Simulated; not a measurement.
Results at the PBE0-D4/def2-TZVP geometry: size of the dipole moment (B3LYP/def2-TZVPP) 1.13 D; HOMO energy (PBE0/def2-TZVPP) -6.70 eV; HOMO–LUMO gap (ωB97M-V/def2-TZVPP) 10.20 eV.

Question: Which molecule gave them?
A. `[SiH3][GeH]1[CH2][NH]1`
B. `Cl[BH][SbH2]`
C. `C[SiH](N)[AlH2]`
D. `[GeH3][SiH]1CN1`

Answer: D. The others give `[SiH3][GeH]1[CH2][NH]1`: 1.66, -6.34, 9.74; `Cl[BH][SbH2]`: 0.47, -7.13, 9.11; `C[SiH](N)[AlH2]`: 1.60, -6.84, 8.69.

B3LYP here is the variant with VWN-RPA as its local correlation; programs differ in this.

Wall-clock time of a run on species here: PBE0-D4/def2-TZVP vibrational analysis, 54 s. It ran on 2 threads of Arm Neoverse V2. Shared host; development build.
